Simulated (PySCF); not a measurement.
A GIAO shielding run with PySCF 2.14 (density fitting, non-relativistic, gas phase) on `[BH3-][N+](C)(C)CCC`, C$_{5}$H$_{16}$BN:

```
{"job": {"kind": "nmr", "xc": "PBE0", "basis": "pcSseg-1"}, "charge": 0, "multiplicity": 1}
B     -1.836410     0.884792    -1.317019
N     -0.947396     0.290698    -0.070739
C     -1.438276    -1.060799     0.244700
C     -1.133543     1.173309     1.092690
C      0.473408     0.261354    -0.506145
C      1.496795    -0.234995     0.502295
C      2.897298    -0.211146    -0.092660
H     -1.649115     0.120292    -2.256951
H     -2.998898     0.883952    -0.926955
H     -1.406508     2.013450    -1.528206
H     -2.514187    -0.999203     0.447938
H     -0.920020    -1.483438     1.118705
H     -1.287547    -1.705045    -0.630111
H     -0.729896     2.164888     0.853718
H     -0.636177     0.769687     1.987547
H     -2.209265     1.273531     1.281066
H      0.497540    -0.355763    -1.416370
H      0.711984     1.286698    -0.825230
H      1.476740     0.388989     1.410642
H      1.256093    -1.261667     0.823400
H      3.644545    -0.567338     0.631089
H      2.964279    -0.852824    -0.985191
H      3.185928     0.807179    -0.396901
```

Hardware: 1 thread of an Arm Neoverse V2, shared host. The job also computes population analyses, field gradients.

Question: How large is the calculation?

Answer: 58 electrons, 199 basis functions and 1019 auxiliary functions.

Question: How long does it take?

Answer: 35 s of wall time, with 12 SCF cycles and 4 response iterations. Times on a shared host scatter by some tens of per cent.

Question: And these other runs on the same molecule and hardware: GIAO shielding at wB97X-D/pcSseg-1?

Answer: wB97X-D/pcSseg-1: 199 functions, 40 s.
